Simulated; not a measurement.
Breaking the O2–H6 bond in GeH4O (SMILES [OH][GeH3]) (multiplicity 1 held, fragments rigid). Energies count from the point at 0.962 Å.
Geometry at that point (charge 0, multiplicity 1):
```xyz
6

Ge    -0.3290     0.0681     0.0733
O      1.3571    -0.3572    -0.3717
H     -0.5445    -0.1551     1.5839
H     -1.1863    -0.8852    -0.7652
H     -0.6085     1.5428    -0.2811
H      2.0121     0.1748     0.0902
```

Restricted levels (R-, RO-) in cc, def2 and unpolarised 6-31G sets keep to the state of the molecule at rest. Active spaces are followed from a long bond inwards. Curves can end on different states.

Correlated levels freeze the cores. Filled d and f shells under p-block atoms count as core.

The values were computed with Gaussian orbitals.

R-PBE/cc-pVTZ gives 147.14 kcal/mol for the energy at R = 3.078 Å.

Where do these levels fall relative to PBE: R-r2SCAN/cc-pVTZ, R-B3LYP/cc-pVTZ, R-wB97X-V/cc-pVTZ, R-MP2/cc-pVTZ, R-CCSD(T)/cc-pVTZ, SC-NEVPT2 on CASSCF(4,3)/cc-pVTZ, FIC-MRCISD+Q on CASSCF(4,3)/cc-pVTZ.

R-r2SCAN/cc-pVTZ 11.49; R-B3LYP/cc-pVTZ 14.98; R-wB97X-V/cc-pVTZ 39.78; R-MP2/cc-pVTZ -4.18; R-CCSD(T)/cc-pVTZ -34.40; SC-NEVPT2 on CASSCF(4,3)/cc-pVTZ -23.18; FIC-MRCISD+Q on CASSCF(4,3)/cc-pVTZ -27.34 kcal/mol. 3 of 7 lie above PBE; the widest gap is to R-wB97X-V/cc-pVTZ. R-CCSD(T) falls below both multireference levels here: coupled cluster on a closed-shell reference breaks down at so long a bond, so its value is a failure of the method and not the bond's true energy.

Doubts at one or more of the structures used: a restricted determinant that unrestricted orbitals would lower (R-PBE/cc-pVTZ, R-r2SCAN/cc-pVTZ, R-B3LYP/cc-pVTZ, R-wB97X-V/cc-pVTZ, R-MP2/cc-pVTZ, R-CCSD(T)/cc-pVTZ); other coupled-cluster roots lie near (R-CCSD(T)/cc-pVTZ); active orbitals that take no part (SC-NEVPT2 on CASSCF(4,3)/cc-pVTZ, FIC-MRCISD+Q on CASSCF(4,3)/cc-pVTZ).
